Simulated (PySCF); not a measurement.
Correlation energy of Ra⁴⁶⁺ (radium, charge +46)

Starting occupation: [Kr] 4d6, 4d3/2 with m_j = -3/2, -1/2, +1/2, +3/2, 4d5/2 with m_j = +3/2, +5/2. Computed with PySCF 2.14 in an uncontracted even-tempered set (16 s from 6.3 bohr⁻², ratio 2.8; 14 p from 8.2 bohr⁻², ratio 2.8; 9 d from 8.2 bohr⁻², ratio 2.8; 3 f from 33 bohr⁻², ratio 3), with X2C-1e with screened-nucleus spin-orbit coupling, Gaussian nucleus. Frozen: [Ar] 3d10; 14 electrons correlated; the 90 highest virtual spinors left out.

MP2 pair energies summed by pair of shells (mhartree):

| pair | energy | share (%) |
| --- | --- | --- |
| 4d3/2-4p3/2 | -69.00 | 21.2 |
| 4d5/2-4p3/2 | -43.67 | 13.4 |
| 4p3/2-4p3/2 | -43.65 | 13.4 |
| 4d3/2-4d3/2 | -39.30 | 12.1 |
| 4d3/2-4d5/2 | -35.50 | 10.9 |
| 4p1/2-4p3/2 | -16.28 | 5.0 |
| 4d3/2-4s1/2 | -15.56 | 4.8 |
| 4p3/2-4s1/2 | -15.18 | 4.7 |
| 4d3/2-4p1/2 | -13.98 | 4.3 |
| 4p1/2-4s1/2 | -7.39 | 2.3 |
| 4d5/2-4p1/2 | -7.22 | 2.2 |
| 4d5/2-4s1/2 | -6.69 | 2.1 |
| 4p1/2-4p1/2 | -4.88 | 1.5 |
| 4s1/2-4s1/2 | -4.62 | 1.4 |
| 4d5/2-4d5/2 | -3.14 | 1.0 |

Total MP2 correlation energy: -326.05 mhartree.

At this charge the one-electron X2C treatment keeps the bare 1/r₁₂, with no two-electron picture change or Breit term. The effect here is smaller than on the frozen 1s shell.

Time and hardware: the PySCF run behind this took 1.5 s on one thread of Arm Neoverse V1. The host was shared, so the time is rough. Work shared with other runs, such as the integrals, isn't counted.
